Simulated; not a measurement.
All-electron atom: Db4+ in [Rn] 5f14 6d1. Calculated with a radial shooting solver on a logarithmic mesh with Libxc functionals: Dirac Kohn-Sham, LDA (Slater exchange, Perdew-Wang correlation), spin-unpolarised, spherical densities, point nucleus; open shells fill j = l - 1/2 first.

Unscreened Slater integrals over Kohn-Sham orbitals (hartree). Large and small components are both included. Empty in this configuration: 6d5/2.

\begin{tabular}{lr}
integral & value \\ \hline
F0(6d3/2,6d3/2) & 0.47349 \\
F2(6d3/2,6d3/2) & 0.25688 \\
F0(6d3/2,5f7/2) & 0.58033 \\
F2(6d3/2,5f7/2) & 0.18816 \\
G3(6d3/2,5f7/2) & 0.071786 \\
G5(6d3/2,5f7/2) & 0.055579 \\
F0(6d3/2,5f5/2) & 0.58250 \\
F2(6d3/2,5f5/2) & 0.18356 \\
G1(6d3/2,5f5/2) & 0.081474 \\
G3(6d3/2,5f5/2) & 0.066882 \\
F0(6d3/2,6p3/2) & 0.52916 \\
F2(6d3/2,6p3/2) & 0.27167 \\
G1(6d3/2,6p3/2) & 0.32349 \\
G3(6d3/2,6p3/2) & 0.20328 \\
F0(6d3/2,6d5/2) & 0.46258 \\
F2(6d3/2,6d5/2) & 0.25075 \\
G2(6d3/2,6d5/2) & 0.24990 \\
G4(6d3/2,6d5/2) & 0.16854 \\
F0(5f7/2,5f7/2) & 0.99935 \\
F2(5f7/2,5f7/2) & 0.50054 \\
F4(5f7/2,5f7/2) & 0.32936 \\
F6(5f7/2,5f7/2) & 0.24293 \\
F0(5f7/2,5f5/2) & 1.0129 \\
F2(5f7/2,5f5/2) & 0.50733 \\
F4(5f7/2,5f5/2) & 0.33398 \\
G2(5f7/2,5f5/2) & 0.50620 \\
G4(5f7/2,5f5/2) & 0.33336 \\
G6(5f7/2,5f5/2) & 0.24598 \\
F0(5f7/2,6p3/2) & 0.72233 \\
F2(5f7/2,6p3/2) & 0.29460 \\
G2(5f7/2,6p3/2) & 0.16032 \\
G4(5f7/2,6p3/2) & 0.12329 \\
F0(5f7/2,6d5/2) & 0.55746 \\
F2(5f7/2,6d5/2) & 0.17204 \\
F4(5f7/2,6d5/2) & 0.087719 \\
G1(5f7/2,6d5/2) & 0.074128 \\
G3(5f7/2,6d5/2) & 0.061448 \\
G5(5f7/2,6d5/2) & 0.048011 \\
F0(5f5/2,5f5/2) & 1.0270 \\
F2(5f5/2,5f5/2) & 0.51490 \\
F4(5f5/2,5f5/2) & 0.33925 \\
F0(5f5/2,6p3/2) & 0.72665 \\
F2(5f5/2,6p3/2) & 0.29011 \\
G2(5f5/2,6p3/2) & 0.15085 \\
G4(5f5/2,6p3/2) & 0.11712 \\
F0(5f5/2,6d5/2) & 0.55938 \\
F2(5f5/2,6d5/2) & 0.16762 \\
F4(5f5/2,6d5/2) & 0.084193 \\
G1(5f5/2,6d5/2) & 0.067432 \\
G3(5f5/2,6d5/2) & 0.057109 \\
G5(5f5/2,6d5/2) & 0.044936 \\
F0(6p3/2,6p3/2) & 0.61977 \\
F2(6p3/2,6p3/2) & 0.34075 \\
F0(6p3/2,6d5/2) & 0.51267 \\
F2(6p3/2,6d5/2) & 0.25682 \\
G1(6p3/2,6d5/2) & 0.29347 \\
G3(6p3/2,6d5/2) & 0.18498 \\
F0(6d5/2,6d5/2) & 0.45263 \\
F2(6d5/2,6d5/2) & 0.24620 \\
F4(6d5/2,6d5/2) & 0.16606 \\
\end{tabular}

Run time: the run behind this took 0.19 s of wall time on one thread (processor not recorded).
